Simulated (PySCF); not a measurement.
Isomers of C5H12N2Si2.

All values: PBE0/pcSseg-1 (PySCF) at GFN2-xTB geometries, gas phase, one conformer each.

Problem. Rank by the highest IAO charge on any atom, highest value first.
A. `[CH:1]#[C:2][CH2:3][C@@H:4]1[CH2:5][SiH2:6][Si@@H:7]([NH2:8])[NH:9]1` with C2–C3–C4–C5 178°, Si6–Si7–N8–H 53° and -84°, C3–C4–C5–Si6 -81°, C4–C5–Si6–Si7 -22°, C5–Si6–Si7–N8 -109°, Si6–Si7–N9–C4 27°
B. `[CH3:1][SiH:2]([CH3:3])[n:4]1[cH:5][cH:6][c:7]([SiH3:8])[n:9]1` with C1–Si2–N4–C5 -49°
C. `[CH3:1][NH:2][Si@H:3]1[CH:4]=[CH:5][Si@H:6]([NH2:7])[CH:8]=[CH:9]1` with C1–N2–Si3–C4 55°, C5–Si6–N7–H 51° and -172°
D. `[CH2:1]=[CH:2][CH2:3][Si@@H:4]([CH2:5][C:6]#[N:7])[SiH2:8][NH2:9]` with C1–C2–C3–Si4 -102°, C2–C3–Si4–C5 59°, C3–Si4–C5–C6 70°, C3–Si4–Si8–N9 -121°, Si4–Si8–N9–H 51° and -171°

Solution. B (+1.054 e), C (+1.026 e), A (+0.864 e), D (+0.621 e).

Problem. Rank by the lowest IAO charge on any atom, highest value first.
A. `[CH3:1][SiH:2]([CH3:3])[n:4]1[cH:5][cH:6][c:7]([SiH3:8])[n:9]1` with C1–Si2–N4–C5 -49°
B. `[CH:1]#[C:2][CH2:3][C@@H:4]1[CH2:5][SiH2:6][Si@@H:7]([NH2:8])[NH:9]1` with C2–C3–C4–C5 178°, Si6–Si7–N8–H 53° and -84°, C3–C4–C5–Si6 -81°, C4–C5–Si6–Si7 -22°, C5–Si6–Si7–N8 -109°, Si6–Si7–N9–C4 27°
C. `[CH3:1][CH2:2][Si@@H:3]1[NH:4][CH2:5][SiH2:6][C@@H:7]1[C:8]#[N:9]` with C1–C2–Si3–N4 -64°, C2–Si3–N4–C5 -145°, Si3–N4–C5–Si6 32°, N4–C5–Si6–C7 -23°, C5–Si6–C7–C8 131°

Solution. C (-0.704 e), A (-0.730 e), B (-0.835 e).

Problem. Rank by dipole moment, lowest first.
A. `[CH2:1]=[CH:2][CH2:3][Si@@H:4]([CH2:5][C:6]#[N:7])[SiH2:8][NH2:9]` with C1–C2–C3–Si4 -102°, C2–C3–Si4–C5 59°, C3–Si4–C5–C6 70°, C3–Si4–Si8–N9 -121°, Si4–Si8–N9–H 51° and -171°
B. `[CH3:1][SiH:2]([CH3:3])[n:4]1[cH:5][cH:6][c:7]([SiH3:8])[n:9]1` with C1–Si2–N4–C5 -49°
C. `[CH:1]#[C:2][CH2:3][C@@H:4]1[CH2:5][SiH2:6][Si@@H:7]([NH2:8])[NH:9]1` with C2–C3–C4–C5 178°, Si6–Si7–N8–H 53° and -84°, C3–C4–C5–Si6 -81°, C4–C5–Si6–Si7 -22°, C5–Si6–Si7–N8 -109°, Si6–Si7–N9–C4 27°
D. `[CH3:1][CH2:2][Si@@H:3]1[NH:4][CH2:5][SiH2:6][C@@H:7]1[C:8]#[N:9]` with C1–C2–Si3–N4 -64°, C2–Si3–N4–C5 -145°, Si3–N4–C5–Si6 32°, N4–C5–Si6–C7 -23°, C5–Si6–C7–C8 131°
E. `[CH3:1][NH:2][Si@H:3]1[CH:4]=[CH:5][Si@H:6]([NH2:7])[CH:8]=[CH:9]1` with C1–N2–Si3–C4 55°, C5–Si6–N7–H 51° and -172°

Solution. C (1.11 D), E (1.47 D), B (2.55 D), A (2.75 D), D (4.92 D).

All values together:

| SMILES | μ (D) | HOMO (eV) | LUMO (eV) | lowest IAO charge (e) | highest IAO charge (e) | lowest Hirshfeld charge (e) | highest Hirshfeld charge (e) |
| --- | --- | --- | --- | --- | --- | --- | --- |
| C=CC[Si@@H](CC#N)[SiH2]N | 2.75 | -7.25 | -0.61 | -0.840 (N) | +0.621 (Si) | -0.319 (N) | +0.296 (Si) |
| CC[Si@@H]1NC[SiH2][C@@H]1C#N | 4.92 | -7.01 | 0.25 | -0.704 (C) | +1.052 (Si) | -0.255 (N) | +0.404 (Si) |
| CN[Si@H]1C=C[Si@H](N)C=C1 | 1.47 | -6.46 | -0.76 | -0.842 (N) | +1.026 (Si) | -0.321 (N) | +0.375 (Si) |
| C[SiH](C)n1ccc([SiH3])n1 | 2.55 | -7.22 | 0.16 | -0.730 (C) | +1.054 (Si) | -0.214 (C) | +0.431 (Si) |
| C#CC[C@@H]1C[SiH2][Si@@H](N)N1 | 1.11 | -6.84 | 0.05 | -0.835 (N) | +0.864 (Si) | -0.319 (N) | +0.319 (Si) |

Conformers: `[CH2:1]=[CH:2][CH2:3][Si@@H:4]([CH2:5][C:6]#[N:7])[SiH2:8][NH2:9]` with C1–C2–C3–Si4 -102°, C2–C3–Si4–C5 59°, C3–Si4–C5–C6 70°, C3–Si4–Si8–N9 -121°, Si4–Si8–N9–H 51° and -171°; `[CH3:1][CH2:2][Si@@H:3]1[NH:4][CH2:5][SiH2:6][C@@H:7]1[C:8]#[N:9]` with C1–C2–Si3–N4 -64°, C2–Si3–N4–C5 -145°, Si3–N4–C5–Si6 32°, N4–C5–Si6–C7 -23°, C5–Si6–C7–C8 131°; `[CH3:1][NH:2][Si@H:3]1[CH:4]=[CH:5][Si@H:6]([NH2:7])[CH:8]=[CH:9]1` with C1–N2–Si3–C4 55°, C5–Si6–N7–H 51° and -172°; `[CH3:1][SiH:2]([CH3:3])[n:4]1[cH:5][cH:6][c:7]([SiH3:8])[n:9]1` with C1–Si2–N4–C5 -49°; `[CH:1]#[C:2][CH2:3][C@@H:4]1[CH2:5][SiH2:6][Si@@H:7]([NH2:8])[NH:9]1` with C2–C3–C4–C5 178°, Si6–Si7–N8–H 53° and -84°, C3–C4–C5–Si6 -81°, C4–C5–Si6–Si7 -22°, C5–Si6–Si7–N8 -109°, Si6–Si7–N9–C4 27°.

Timing: 5 timed runs behind this (PBE0/pcSseg-1 NMR shielding; inputs of 21 atoms) took 40 s to 2.3 min of wall time each (median 1.7 min), on one thread of various Arm Neoverse and Intel Xeon processors (where recorded). Some hosts were shared with other jobs.
